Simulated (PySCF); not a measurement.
Identify the unknown among the candidates.

All candidates are C7H15B.

* XPS: B1s 194.2, C1s 289.7, C1s 290.5, C1s 290.6, C1s 290.7, C1s 290.7, C1s 290.7, C1s 290.8 eV [ΔSCF SCAN, pcX-2 on the ionised atom, pcseg-1 elsewhere, spin-free X2C]
* Valence photoelectron: vertical ionisation energy: 8.72 eV [ΔSCF wB97X-D/def2-SVPD]
* Triplet: lowest triplet excitation (Tamm–Dancoff): 4.17 eV [TDA wB97X-D/def2-SVPD]
* Rotational structure: rotational constants A, B, C: 2.653, 1.688, 1.375 GHz [PBE0-D3(BJ)/def2-SVP]
* 13C NMR: chemical shifts (computed TMS as zero) by class: 157.6 (1 C), 109.8 (1 C), 32.5 (1 C), 31.4 (1 C), 25.6 (1 C), 25.5 (1 C), 17.2 (1 C) ppm [GIAO PBE0/pcSseg-1]
* UV, first state: lowest singlet excitation: 6.11 eV (203 nm, f = 0.293) [TDDFT wB97X-D/def2-SVPD]
* NMR, other nuclei: isotropic shieldings of nuclei other than C and H, by class: 113 (1 B) ppm [GIAO PBE0/pcSseg-1]
* Dipole: 2.36 D [wB97X-D/def2-SVPD]
* Polarisability: 100.1 au [wB97X-D/def2-SVPD]
* 1H NMR: chemical shifts (computed TMS as zero) by class: 2.05 (2 H), 1.96 (2 H), 1.72 (2 H), 1.71 (3 H), 1.66 (3 H), 1.09 (3 H) ppm [GIAO PBE0/pcSseg-1]

Electronic properties: PySCF, gas phase, density fitting. Levels stand in brackets. One conformer (not necessarily the lowest) at the PBE0-D3(BJ)/def2-SVP geometry, without solvent, vibrations or thermal averaging. Each NMR value is the plain mean over a class of atoms that symmetry, rotation or inversion makes alike.

Question: Which candidate is it?
A. `C=CCB(C)CCC`
B. `BC/C(C)=C(\C)CC`
C. `CC[C@@H]1CBCCC1`
D. `CC[C@H]1BCCCC1`

Answer: B. It is `BC/C(C)=C(\C)CC`. Numbering: `[BH2:1][CH2:2]/[C:3]([CH3:4])=[C:5](\[CH3:6])[CH2:7][CH3:8]`. 7 carbons fall into 7 classes; from least to most shielded: fully substituted alkene carbon [C5] (157.6 ppm), fully substituted alkene carbon [C3] (109.8 ppm), sp3 carbon bound to boron [C2] (32.5 ppm), allylic carbon [C7] (31.4 ppm), allylic carbon [C4] (25.6 ppm), allylic carbon [C6] (25.5 ppm), methyl carbon [C8] (17.2 ppm). Hydrogen classes from least to most shielded: 2 H on an allylic carbon, C7 (2.05 ppm, a mean of values up to 1.0 ppm apart in this geometry), 2 H on an sp3 carbon bound to boron, C2 (1.96 ppm), 2 H on a three-coordinate boron, B1 (1.72 ppm, a mean of values up to 0.9 ppm apart in this geometry), 3 H on an allylic carbon, C4 (1.71 ppm, a mean of values up to 0.7 ppm apart in this geometry), 3 H on an allylic carbon, C6 (1.66 ppm, a mean of values up to 0.8 ppm apart in this geometry), 3 H on a methyl carbon, C8 (1.09 ppm). The other shieldings belong to: 113 ppm, three-coordinate boron [B1]. The core levels belong to: B1s 194.2 eV, three-coordinate boron [B1]; C1s 289.7 eV, sp3 carbon bound to boron [C2]; C1s 290.5 eV, fully substituted alkene carbon [C5]; C1s 290.6 eV, methyl carbon [C8]; C1s 290.7 eV, allylic carbon [C6]; C1s 290.7 eV, allylic carbon [C7]; C1s 290.7 eV, allylic carbon [C4]; C1s 290.8 eV, fully substituted alkene carbon [C3]. The hole state at 194.2 eV has ⟨S²⟩ = 0.82 against 0.75, so that value is less sure. The first electron is taken from the HOMO, whose largest Löwdin shares are 0.23 on a fully substituted alkene carbon, 0.17 on a fully substituted alkene carbon, 0.17 on the sp3 carbon bound to boron and 0.17 on the three-coordinate boron. The optimised geometry has point group C1 and is an asymmetric top.

The others, at the same levels:
- `CC[C@H]1BCCCC1` fails: its computed core binding energies are B1s 195.3, C1s 289.7, C1s 289.8, C1s 290.2, C1s 290.3, C1s 290.3, C1s 290.3, C1s 290.3 eV, rotational constant A is 3.923 GHz (against 2.653 GHz) and smallest rotational constant is 1.020 GHz (against 1.375 GHz).
- `CC[C@@H]1CBCCC1` fails: its computed 13C shifts are 39.9 (1 C), 38.2 (1 C), 35.8 (1 C), 33.2 (1 C), 30.7 (1 C), 25.6 (1 C), 13.8 (1 C) ppm, core binding energies are B1s 195.4, C1s 289.7, C1s 289.9, C1s 290.1, C1s 290.2, C1s 290.2, C1s 290.3, C1s 290.4 eV and 1H shifts are 7.60 (1 H), 2.06 (1 H), 2.06 (1 H), 1.92 (1 H), 1.83 (1 H), 1.36 (1 H), 1.33 (1 H), 1.04 (1 H), 1.01 (3 H), 0.88 (1 H), 0.73 (1 H), 0.58 (1 H), 0.45 (1 H) ppm.
- `C=CCB(C)CCC` fails: its computed 13C shifts are 147.3 (1 C), 120.4 (1 C), 41.9 (1 C), 34.9 (1 C), 21.4 (1 C), 19.0 (1 C), 12.3 (1 C) ppm, core binding energies are B1s 195.3, C1s 289.7, C1s 289.7, C1s 289.9, C1s 290.0, C1s 290.3, C1s 290.3, C1s 290.4 eV and 1H shifts are 6.09 (1 H), 5.21 (1 H), 5.08 (1 H), 2.22 (2 H), 1.30 (2 H), 1.20 (2 H), 0.99 (3 H), 0.87 (3 H) ppm.

Each candidate is one conformer, not necessarily the lowest. The conformers computed, where there is a choice (atom-mapped SMILES and torsion angles):
- `[BH2:1][CH2:2]/[C:3]([CH3:4])=[C:5](\[CH3:6])[CH2:7][CH3:8]`: B1–C2–C3–C4 103°, C3–C5–C7–C8 -99°
- `[CH2:1]=[CH:2][CH2:3][B:4]([CH3:5])[CH2:6][CH2:7][CH3:8]`: C1–C2–C3–B4 -107°, C2–C3–B4–C5 -174°, C3–B4–C6–C7 177°, B4–C6–C7–C8 179°

The conformers of `CC[C@H]1BCCCC1` and `CC[C@@H]1CBCCC1` aren't listed.

Run times: 10 timed runs behind this (inputs of 23 atoms) took 38 s to 6.1 min of wall time each (median 3.5 min), on one thread of various Arm Neoverse and Intel Xeon processors. Among them: PBE0/pcSseg-1 NMR shielding (3 runs), 38 to 90 s each; TDDFT wB97X-D/def2-SVPD, 4 min; PBE0-D3(BJ)/def2-SVP geometry optimisation (2 runs), 2.9 to 5.8 min each. The times give a sense of scale, and aren't a controlled comparison. The hosts were shared, so the times are rough.
